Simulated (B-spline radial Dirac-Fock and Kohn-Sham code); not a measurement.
Lβ3 (L1-M3) energies across the elements Pa to Bh

Method: Dirac-Fock (average of configuration) total-energy differences with a finite nucleus, the Breit interaction including its frequency dependence, and self-energy and vacuum-polarisation corrections. Computed with a B-spline atomic structure program. Free neutral atoms. Correlation and solid-state effects are left out.

```
  Z  element  energy (eV)  wavelength (Å)
 91       Pa      16933.5         0.73218
 92        U      17454.1         0.71034
 93       Np      17990.8         0.68915
 94       Pu      18539.7         0.66875
 95       Am      19104.3         0.64899
 96       Cm      19685.0         0.62984
 97       Bk      20281.5         0.61132
 98       Cf      20893.5         0.59341
 99       Es      21522.9         0.57606
100       Fm      22169.4         0.55926
101       Md      22834.7         0.54296
102       No      23519.1         0.52716
103       Lr      24221.8         0.51187
104       Rf      24945.8         0.49701
105       Db      25691.2         0.48259
106       Sg      26458.8         0.46859
107       Bh      27249.5         0.45500
```

Question: How well does Moseley's law, √E linear in Z, describe these energies?

Answer: A straight-line fit gives √(E/eV) = 2.1809·(Z − 31.58). The slope squared is 0.3496 Ry, against 0.1389 Ry for a hydrogen-like ion. The residuals, fit less computed, are Pa -139.2, U -89.8, Np -46.9, Pu -6.8, Am +27.1, Cm +54.5, Bk +75.6, Cf +90.7, Es +97.9, Fm +97.5, Md +87.8, No +68.6, Lr +40.6, Rf +0.7, Db -51.0, Sg -115.4, Bh -193.4 eV.
